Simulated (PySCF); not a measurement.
## 17O chemical shifts

- PBE0/pcSseg-1 with gauge-including orbitals
- coordinates at the GFN2-xTB level
- run in PySCF 2.14
- no solvent, a single conformation, rapidly exchanging positions averaged, non-relativistic

Shieldings were converted by a linear fit to measured shifts: 17O: δ = 266.70 − 0.911σ (rms 10.7 ppm, 155 shifts, 12.2 ppm with the 3 outliers that the fit left out vs liquid water, solution or neat liquid). A few per cent of atoms miss by over 2 rms, more outside the fitted compound classes.

(1) Give the 17O shifts of `COC1(C)C(=O)C=CC1=O`, `N[C@@H]1C=CS(=O)(=O)C1`, `C=C/C(=C\F)C(=C)OC(C)=O`.

(2) Match the shifts 492.2, 345.6, -42.3 ppm to `O=C(F)c1cccs1`, `C=c1sc([SiH3])c(C=O)c1=C`, `N#C[C@@H]1OC[Si@H](N)N[SiH2]1`.

Results:

(1) 
| compound | environment | δ (ppm) |
| --- | --- | --- |
| [CH3:1][O:2][C:3]1([CH3:4])[C:5](=[O:6])[CH:7]=[CH:8][C:9]1=[O:10] | O6/10: ketone oxygen (×2) | 580.2 |
| [CH3:1][O:2][C:3]1([CH3:4])[C:5](=[O:6])[CH:7]=[CH:8][C:9]1=[O:10] | O2: ether oxygen | -0.4 |
| [NH2:1][C@@H:2]1[CH:3]=[CH:4][S:5](=[O:6])(=[O:7])[CH2:8]1 | O7: S=O oxygen | 197.8 |
| [NH2:1][C@@H:2]1[CH:3]=[CH:4][S:5](=[O:6])(=[O:7])[CH2:8]1 | O6: S=O oxygen | 180.5 |
| [CH2:1]=[CH:2]/[C:3](=[CH:4]\[F:5])[C:6](=[CH2:7])[O:8][C:9]([CH3:10])=[O:11] | O11: ester carbonyl oxygen | 386.2 |
| [CH2:1]=[CH:2]/[C:3](=[CH:4]\[F:5])[C:6](=[CH2:7])[O:8][C:9]([CH3:10])=[O:11] | O8: ester alkoxy oxygen | 197.1 |

(2) 492.2: C=c1sc([SiH3])c(C=O)c1=C (aldehyde oxygen); 345.6: O=C(F)c1cccs1 (carbonyl oxygen); -42.3: N#C[C@@H]1OC[Si@H](N)N[SiH2]1 (ether oxygen).

Timing: 6 timed runs behind this (PBE0/pcSseg-1 NMR shielding; inputs of 11 to 20 atoms) took 21 to 90 s of wall time each (median 50 s), on one thread of various AMD EPYC, Arm Neoverse and Intel Xeon processors (where recorded). Some hosts were shared with other jobs, which can slow a run.
